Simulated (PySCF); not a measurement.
Finite-field polarisability of Sb⁻ (antimony, charge -1)

[Kr] 4d10 5s2 5p4, high-spin 3P determinant. Calculation: PySCF 2.14, in aug-cc-pwCVDZ-PP with ECP28MDF; a scalar-relativistic core potential. Frozen: 4s2 4p6 4d10. Energy changes in a uniform field (μhartree):

| axis | F (au) | HF | MP2 | CCSD | CCSD(T) |
| --- | --- | --- | --- | --- | --- |
| x | 0.0016 | -95.590 | -97.464 | -98.776 | -99.589 |
| x | 0.0032 | -382.582 | -390.089 | -395.357 | -398.612 |
| y | 0.0013 | -106.502 | -112.163 | -117.038 | -118.989 |
| y | 0.0026 | -426.493 | -448.646 | -468.341 | -476.030 |

By symmetry the remaining axis equals x.

Task: Derive α along x at CCSD(T) from the two fields.

Result: With ΔE = −αF²/2 − γF⁴/24, α = −(16 ΔE(F) − ΔE(2F))/(6F²) = 77.79 bohr³.

Task: And the mean polarisability at each level?

Result: The components xx, yy, zz at CCSD(T) are 77.79, 140.8, 77.79, the third axis being equal by symmetry to one of the two computed. Means: HF 91.77, MP2 95.00, CCSD 97.60, CCSD(T) 98.79 bohr³.

The polarisability of an anion needs two sets of diffuse s and p functions; this basis lacks them, so these values show the method and not the converged property.

A double-zeta set is small for polarisabilities.
